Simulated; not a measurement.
Results of a calculation; reference values are marked as such.
Problem. Am90+, configuration [He] 2s2 2p1. Level of theory: Dirac Kohn-Sham, LDA (Slater exchange, Perdew-Wang correlation), spin-unpolarised, spherical densities, finite nucleus; open shells fill j = l - 1/2 first; Fermi nuclear charge, rms radius 5.9048 fm (a radial shooting solver on a logarithmic mesh with Libxc functionals). Some entries of the table are withheld. Estimate them.

orbital  occ.  eigenvalue (eV)  <r> (bohr)  <r^2> (bohr^2)
1s1/2       2        -137419.8     0.01299             (1)
2s1/2       2        -34478.68     0.05214        0.003283
2p1/2       1        -34110.63     0.04171        0.002206
2p3/2       0        -29224.43     0.05161        0.003227
3s1/2       0              (2)      0.1251         0.01804
3p1/2       0        -14395.09      0.1151         0.01554
3p3/2       0        -12963.32      0.1295         0.01950
3d3/2       0              (3)      0.1083             (4)
3d5/2       0              (5)      0.1128             (6)

Solution. 
(1) 1s1/2 <r^2> (bohr^2): 0.0002378
(2) 3s1/2 eigenvalue (eV): -14509.39
(3) 3d3/2 eigenvalue (eV): -12872.33
(4) 3d3/2 <r^2> (bohr^2): 0.01354
(5) 3d5/2 eigenvalue (eV): -12532.62
(6) 3d5/2 <r^2> (bohr^2): 0.01459

Cost: the calculation behind this took 0.05 s (wall time) on one thread of Arm Neoverse N1. The host was shared with other jobs.
